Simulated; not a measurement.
Task: These are the eigenvalues of the occupied orbitals of an atom or ion with whole-number occupations (Ry). Method: Dirac Kohn-Sham, PBE, spin-unpolarised, spherical densities, point nucleus; computed with a radial shooting solver on a logarithmic mesh with Libxc functionals.

| orbital | eigenvalue |
|---|---|
| 1s1/2 | -9120.829 |
| 2s1/2 | -1835.672 |
| 2p1/2 | -1775.864 |
| 2p3/2 | -1462.331 |
| 3s1/2 | -573.4405 |
| 3p1/2 | -546.6800 |
| 3p3/2 | -473.1089 |
| 3d3/2 | -431.7821 |
| 3d5/2 | -417.0217 |
| 4s1/2 | -242.1235 |
| 4p1/2 | -230.0793 |
| 4p3/2 | -207.8038 |
| 4d3/2 | -189.1876 |
| 4d5/2 | -184.8228 |
| 4f5/2 | -161.9621 |

Which element is it, and in what charge state? The configuration may be excited. Open shells, if any, fill j = l - 1/2 first.

Result: Z = 94, plutonium, charge +45: Pu45+ in [Kr] 4d10 4f3. The list shows which subshells hold electrons but not how many an open one holds; the 1s level, -4560.4 hartree, gives Z - s = 95.5 by -(Z - s)^2/2, which with screening and relativity narrows Z to a few neighbours, and the depths of the outer levels then fix element, charge and occupations together.

Run time: the run behind this took 0.18 s on one thread (processor not recorded).
